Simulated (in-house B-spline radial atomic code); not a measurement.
## The astatine ion At³⁹⁺: [Kr] 4d10

Method: Dirac-Kohn-Sham PBE, spherical fractional occupations, Fermi nucleus of rms radius 5.53912 fm. Calculated with a B-spline radial code for spherical atoms.

Z_r = [3n² - l(l+1)]/(2<r>); Z_e = n√(-2ε); the last column is Slater's effective charge. Values are occupation-weighted means over j. An effective charge above Z reflects the relativistic contraction of the inner shells.

```
shell  electrons   ε (eV)  <r> (bohr)    Z_r    Z_e  Slater
   1s          2   -97309     0.01529  98.09  84.57   84.70
   2s          2   -18974     0.06361  94.33  74.69   80.85
   2p          6   -16584     0.05818  85.95  69.83   80.85
   3s          2  -5861.8      0.1644  82.10  62.27   73.75
   3p          6    -5170       0.166  75.32  58.48   73.75
   3d         10  -4416.5      0.1515  69.30  54.05   63.85
   4s          2  -2471.2      0.3412  70.34  53.91   57.25
   4p          6  -2222.2      0.3556  64.68  51.12   57.25
   4d         10  -1932.2       0.359  58.50  47.67   45.85
```

The least bound orbital is 4d5/2 at -1918 eV, while the most diffuse is 4p3/2 (<r> = 0.3644 bohr against 0.362 bohr): energy order and size order differ.

Spin-orbit splittings of the orbital energies (j = l + 1/2 above j = l - 1/2 when positive): 2p 2598 eV, 3p 593.7 eV, 3d 124.8 eV, 4p 177.6 eV, 4d 36.3 eV.

For the 1s electron the small component carries 10.6 % of the norm, the zero-frequency Breit interaction raises the level by 388.6 eV, self-energy by 256.1 eV, and vacuum polarisation lowers it by 57.25 eV.

Timing: the run behind this took 1.5 s on one thread (processor not recorded).
